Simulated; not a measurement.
Input (B2PLYP/def2-TZVPD):

Input:
```yaml
crystal:
  periodic: [false, false, false]
  atoms:
    - {symbol: C, position_ang: [0.55798013, -0.80249177, 0.02841444]}
    - {symbol: C, position_ang: [-0.70200109, -0.40341838, 0.06593373]}
    - {symbol: F, position_ang: [-1.74277738, -1.28535688, 0.18411089]}
    - {symbol: F, position_ang: [-1.29708299, 0.83279059, 0.00825950]}
    - {symbol: Cl, position_ang: [1.66016877, 0.66520926, -0.13514250]}
basis:
  gaussian:
    orbitals: def2-TZVPD
hamiltonian:
  xc: {name: B2PLYP}
total_charge: -1
magnetization: {spin_polarized: false}
correlation: {electrons: outside_noble_gas}
```

End of the output:

```
WARN dft: RAYON_NUM_THREADS=4 ignored (pool sized by the plan → 4); use --threads N
Functional definition: B2PLYP
integrals: 0.34 GiB planned
1263 factors; integrals over basis functions are off by at most 1.3e-3 eV
mean field: 1.07 GiB planned
mean field evaluation 1: about -20012.1591 eV, gradient 3.8e1 eV
mean field evaluation 2: about -20012.2713 eV, gradient 3.8e1 eV
mean field evaluation 4: about -20015.7215 eV, gradient 3.8e0 eV
mean field evaluation 8: about -20015.7684 eV, gradient 5.9e-1 eV
mean field evaluation 16: about -20015.7694 eV, gradient 4.4e-4 eV
mean field -20015.76936896 eV, -735.5659571336 hartree, gradient 3.4e-6 eV, S^2 0.000000; 0 other end points of the search recorded, 0 dependent functions left out
9 core orbitals not correlated
reference -20015.76953256 eV, -735.5659631456 hartree; 15, 15 occupied and 176, 176 virtual orbitals, 1263 factors
second order -33.12380963 eV of doubles, -0.00000000 eV of singles
Total energy: -20024.71296116 eV, -735.8946280846 hartree
```
